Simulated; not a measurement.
The cluster Zr2C2. Total charge 0; quintet. Geometry PBE0-D4/def2-TZVP; atoms count from 1.

Cartesian coordinates in Å:
```
Zr -1.474 -1.135 0.314
Zr -0.083 1.204 0.857
C 0.334 -0.496 -0.570
C 1.223 0.426 -0.601
```

In the def2 sets Zr takes a core potential; there is no spin–orbit coupling. At PBE0-D4/def2-TZVP a broken-symmetry singlet of charge 0 lies 0.34 eV below the quintet, each at its own geometry. The structure comes from a short search, and lower isomers may exist.

(1) Estimate the Mulliken populations from the PBE0/def2-TZVP orbitals of the program.

(2) Where does the spin sit?

(3) And the Mayer bond orders between heavy atoms (over 0.3)?

## Answers

(1) 
```json
{"atom": "Zr1", "charge (e)": "0.31", "spin (α − β)": "2.06", "d electrons": "2.55"}
{"atom": "Zr2", "charge (e)": "0.36", "spin (α − β)": "1.81", "d electrons": "2.47"}
{"atom": "C3", "charge (e)": "-0.26", "spin (α − β)": "-0.16", "d electrons": "–"}
{"atom": "C4", "charge (e)": "-0.42", "spin (α − β)": "0.29", "d electrons": "–"}
```
Mulliken values depend strongly on the basis.

(2) Summed by element: Zr 3.87, C 0.13, of 4 unpaired in all. Largest on single atoms: Zr1 2.06, Zr2 1.81, C4 0.29.

(3) Zr1–Zr2 1.97 (2.77 Å); Zr1–C3 0.98 (2.11 Å); Zr2–C3 0.56 (2.26 Å); Zr2–C4 1.11 (2.11 Å); C3–C4 1.95 (1.28 Å).
